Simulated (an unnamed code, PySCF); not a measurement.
Lewis adduct: BFH2 (SMILES BF) (first 4 atoms) with H2O (SMILES O); geometry from B3LYP-D3(BJ)/def2-TZVP.
(charge 0, multiplicity 1):
```csv
atom,x (Å),y (Å),z (Å)
B,-0.3208,0.5431,1.3224
F,-0.5859,-0.6921,0.7760
H,0.7139,1.0478,0.9814
H,-1.2811,1.2327,1.5314
O,0.1006,0.1106,2.9965
H,0.8454,-0.5068,2.9704
H,-0.6474,-0.3673,3.3822
```

Monomers are frozen at their geometry in the pair; levels with a basis set take the counterpoise correction. Rows marked so take none.

Frozen-core correlation. CBS(a, b) extrapolates the correlation energy as X⁻³ and adds the Hartree–Fock energy of set b. Rows in 6-31G*, STO-3G carry no dispersion term and start afresh at each structure (6-31G* with six Cartesian d functions).

Codes used: unnamed code (Gaussian orbitals); PySCF for 6-31G* rows, STO-3G rows, the dispersion terms. Values without a source in brackets are computed.

```json
[
 {"level": "HF/STO-3G (no counterpoise)", "interaction energy (kJ/mol)": "-155.5"},
 {"level": "HF/6-31G* (no counterpoise)", "interaction energy (kJ/mol)": "-68.3"},
 {"level": "HF/aug-cc-pVDZ", "interaction energy (kJ/mol)": "-48.9"},
 {"level": "PBE-D4/def2-TZVPPD", "interaction energy (kJ/mol)": "-74.4"},
 {"level": "revPBE/def2-TZVPPD", "interaction energy (kJ/mol)": "___"},
 {"level": "CAM-B3LYP/def2-TZVPPD", "interaction energy (kJ/mol)": "-72.7"},
 {"level": "MP2/aug-cc-pVDZ", "interaction energy (kJ/mol)": "___"},
 {"level": "MP2/CBS(aug-cc-pVTZ, aug-cc-pVQZ)", "interaction energy (kJ/mol)": "-74.3"},
 {"level": "MP2/CBS(aug-cc-pVTZ, aug-cc-pVQZ) + ΔCCSD(T)/aug-cc-pVTZ", "interaction energy (kJ/mol)": "-73.4"}
]
```

**Question.** Some entries are withheld; supply them.

**Answer.** 
- revPBE/def2-TZVPPD, interaction energy (kJ/mol): -53.2
- MP2/aug-cc-pVDZ, interaction energy (kJ/mol): -58.6

The unnamed code is a program for electronic structure.
